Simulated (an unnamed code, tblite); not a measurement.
Spin states of cis-[FeBr2(NCMe)4]+ (C8H12Br2FeN4⁺), formally d⁵, each relaxed with PBE-D4/def2-SVP in the unnamed code. Electronic energies in the gas phase.

The xTB rows come from tblite. Single mean-field runs in def2-TZVP are fitted with def2-universal-jkfit. The name describes the sextet; other states may take another shape.

Doublet geometry:

```xyz
27

Fe   -0.491    0.053    0.824
Br   -2.370    1.339    1.422
N     1.058   -0.936    0.162
C     1.987   -1.556   -0.172
C     3.144   -2.351   -0.534
H     3.434   -2.990    0.325
H     4.000   -1.696   -0.797
H     2.913   -3.002   -1.401
Br   -0.192   -1.063    2.876
N    -0.593    0.885   -0.940
C    -0.709    1.417   -1.971
C    -0.898    2.108   -3.232
H    -1.748    2.816   -3.138
H    -1.124    1.385   -4.041
H     0.013    2.678   -3.504
N     0.602    1.439    1.476
C     1.217    2.297    1.970
C     1.947    3.361    2.630
H     2.406    2.978    3.564
H     1.253    4.186    2.889
H     2.747    3.758    1.974
N    -1.663   -1.325    0.304
C    -2.439   -2.166    0.079
C    -3.426   -3.201   -0.150
H    -4.445   -2.769   -0.077
H    -3.321   -3.995    0.617
H    -3.300   -3.653   -1.154
```

Quartet geometry:

```tsv
atom	x (Å)	y (Å)	z (Å)
Fe1	0.1340	-0.8298	0.5291
Br2	-0.8205	-2.2260	2.1829
N3	0.8588	0.6048	-0.9996
C4	1.4278	1.2103	-1.8187
C5	2.1624	1.9377	-2.8359
H6	3.0986	1.3956	-3.0794
H7	2.4208	2.9523	-2.4728
H8	1.5539	2.0329	-3.7572
Br9	2.0942	-2.0728	0.1867
N10	-1.4271	0.3399	0.6683
C11	-2.3849	0.9919	0.8032
C12	-3.5891	1.7721	1.0026
H13	-4.2035	1.3042	1.7994
H14	-4.1857	1.8103	0.0690
H15	-3.3350	2.8064	1.3096
N16	1.1985	0.3137	1.8712
C17	1.8623	0.7147	2.7430
C18	2.6903	1.1767	3.8393
H19	3.7393	0.8522	3.6819
H20	2.3237	0.7423	4.7915
H21	2.6605	2.2821	3.9146
N22	-0.6919	-1.8592	-1.0520
C23	-1.0743	-2.6642	-1.8053
C24	-1.5380	-3.6916	-2.7165
H25	-2.1797	-4.4123	-2.1702
H26	-0.6709	-4.2385	-3.1400
H27	-2.1244	-3.2456	-3.5446
```

Sextet geometry:

Cartesian coordinates in Å:
```
Fe -0.9689 0.2206 0.6492
Br -2.7197 1.7481 0.1881
N 0.8554 -1.0707 0.6952
C 1.7159 -1.8249 0.9224
C 2.7700 -2.7716 1.2336
H 2.5258 -3.3091 2.1722
H 3.7350 -2.2428 1.3648
H 2.8776 -3.5108 0.4149
Br -1.6063 -0.7626 2.7076
N -0.0082 0.8769 -1.2601
C 0.3066 1.3618 -2.2733
C 0.6707 1.9839 -3.5322
H -0.0748 2.7612 -3.7958
H 0.6990 1.2266 -4.3408
H 1.6696 2.4574 -3.4529
N 0.2539 1.7084 1.5889
C 0.7070 2.5651 2.2378
C 1.2405 3.6327 3.0602
H 1.2499 3.3197 4.1237
H 0.6055 4.5361 2.9600
H 2.2744 3.8830 2.7491
N -1.8517 -1.3439 -0.5192
C -2.5402 -2.1454 -1.0128
C -3.4212 -3.1319 -1.6056
H -4.3252 -2.6330 -2.0096
H -3.7334 -3.8675 -0.8370
H -2.9071 -3.6672 -2.4287
```

Run but left out: HF/STO-3G, HF/def2-SVP, MP2/def2-SVP (doublet: ⟨S²⟩ 1.16 to 2.43, where a pure state has 0.75).

Only these spin states were relaxed.

**Question.** Estimate which spin state lies lowest at each of these levels, and by how much: GFN1-xTB; GFN2-xTB; PBE-D4/def2-TZVP; BLYP-D4/def2-TZVP; r2SCAN-D4/def2-TZVP; PBE0-D4/def2-TZVP.

**Answer.** 
```
              level  quartet − doublet (kcal/mol)  sextet − doublet (kcal/mol)  lowest of these                                  remarks
           GFN1-xTB                          30.6                         56.7          doublet                                        –
           GFN2-xTB                          33.4                         59.4          doublet                                        –
   PBE-D4/def2-TZVP                          13.3                          6.5          doublet                                        –
  BLYP-D4/def2-TZVP                          11.9                          5.5          doublet                                        –
r2SCAN-D4/def2-TZVP                           6.0                        -10.7           sextet  spin-contaminated (⟨S²⟩ 3.88) (quartet)
  PBE0-D4/def2-TZVP                          -1.8                        -19.9           sextet  spin-contaminated (⟨S²⟩ 3.96) (quartet)
```

Change of the sextet − doublet gap on mixing in exact exchange, in kcal/mol: PBE to PBE0 (25 % exact exchange) -26.4. The xTB methods have no term that favours high spin, so they put low spin too low.

| state | donor atoms | mean metal–ligand distance (Å) | range (Å) | Mulliken spin on the metal (PBE0) |
| --- | --- | --- | --- | --- |
| doublet | 6 | 2.063 | 1.88–2.35 | 1.06 |
| quartet | 6 | 2.167 | 1.96–2.37 | 3.12 |
| sextet | 6 | 2.249 | 2.14–2.37 | 4.16 |

⟨S²⟩ at PBE0-D4/def2-TZVP: doublet 0.77 (pure 0.75), quartet 3.96 (pure 3.75), sextet 8.77 (pure 8.75).

Wall-clock times with 27 atoms in the input: BLYP-D4/def2-TZVP single point in the unnamed code (3 runs), 12 to 16 s each on 8 threads; PBE-D4/def2-TZVP single point in the unnamed code (3 runs), 11 to 15 s each on 8 threads; r2SCAN-D4/def2-TZVP single point in the unnamed code (3 runs), 21 to 31 s each on 8 threads; PBE-D4/def2-SVP relaxation in the unnamed code (3 runs), 27 to 41 s each on 8 threads; PBE0-D4/def2-TZVP single point in the unnamed code (3 runs), 41 to 79 s each on 8 threads. They ran on Intel Xeon 6975P-C. The times give a sense of scale, and aren't a controlled comparison. The hosts were shared, so the times are rough. The unnamed code was a development build.
